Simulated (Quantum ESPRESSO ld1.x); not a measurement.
Species: Pa34+. Configuration: [Kr] 4d10 4f11 (the NIST ground configuration). Calculated with ld1.x of Quantum ESPRESSO 7.5: Dirac Kohn-Sham, LDA (Slater exchange, Gunnarsson-Lundqvist correlation), spin-unpolarised, spherical densities, point nucleus; open shells fill j = l - 1/2 first.

Normalised radial functions P(r) = r R(r) (large component), r in bohr:

```
   r/bohr * 4s1/2 (the largest magnitude, 1.98, reaches the edge; | marks zero)
 0.001054                             |   *
 0.001548                             |    *
 0.002291                             |     *
 0.003363                             |      *
 0.004938                             |       *
 0.007307                             |      *
  0.01073                             |    *
  0.01588                             *
  0.02331                      *      |
   0.0345                 *           |
  0.05065                    *        |
  0.07436                             |    *
     0.11                             |                *
   0.1616                             |     *
   0.2391       *                     |
    0.351  *                          |
   0.5195                  *          |
   0.7627                            *|
     1.12                             *
    1.657                             *
```

4s1/2: eigenvalue -2378.9 eV, 3 radial nodes at r = 0.0158, 0.0655, 0.175 bohr, <r> = 0.319 bohr, 90 % of the charge inside 0.456 bohr.

Time and hardware: the run behind this took 1.6 s on one thread (processor not recorded).
